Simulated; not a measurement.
Values are calculated unless marked as measured or tabulated.
Re V, configuration [Kr] 4d10 4f14 5s1.75 5p6 5d3 6s0.25 (fractional occupations, a model configuration). Level of theory: scalar-relativistic Kohn-Sham, HCTH/407, spin-polarised, spherical densities, point nucleus; open shells are filled with parallel spins first (spin-orbit coupling, left out, can overturn this in heavy ions) (a radial shooting solver on a logarithmic mesh with Libxc functionals).

Normalised radial functions P(r) = r R(r), r in bohr:

r,5p down
0.001398,0.0033
0.001628,0.0043
0.00188,0.0054
0.002188,0.0070
0.002527,0.0089
0.002919,0.0113
0.003398,0.0145
0.003924,0.0183
0.004568,0.0234
0.005276,0.0295
0.006142,0.0375
0.007093,0.0469
0.008258,0.0590
0.009537,0.0730
0.01101,0.0896
0.01282,0.1102
0.01481,0.1326
0.01724,0.1590
0.01991,0.1859
0.02318,0.2147
0.02677,0.2402
0.03116,0.2619
0.03599,0.2732
0.04156,0.2708
0.04838,0.2476
0.05588,0.2014
0.06505,0.1242
0.07512,0.0256
0.08746,-0.0977
0.101,-0.2181
0.1176,-0.3256
0.1358,-0.3829
0.1568,-0.3729
0.1826,-0.2737
0.2108,-0.0995
0.2455,0.1386
0.2835,0.3639
0.33,0.5332
0.3811,0.5715
0.4437,0.4516
0.5124,0.1967
0.5918,-0.1477
0.6889,-0.5308
0.7956,-0.8362
0.9262,-1.0360
1.07,-1.0838
1.245,-0.9960
1.438,-0.8205
1.674,-0.5947
1.934,-0.3961
2.233,-0.2443
2.6,-0.1297
3.002,-0.0552
3.495,-0.0170
4.036,-0.0045
4.699,-0.0009
5.427,-0.0002
6.318,0.0000
7.296,0.0000

5p down: eigenvalue -91.271 eV, 3 radial nodes at r = 0.0776, 0.225, 0.558 bohr, <r> = 1.17 bohr, 90 % of the charge inside 1.70 bohr.

Cost: the calculation behind this took 0.43 s on one thread (processor not recorded).
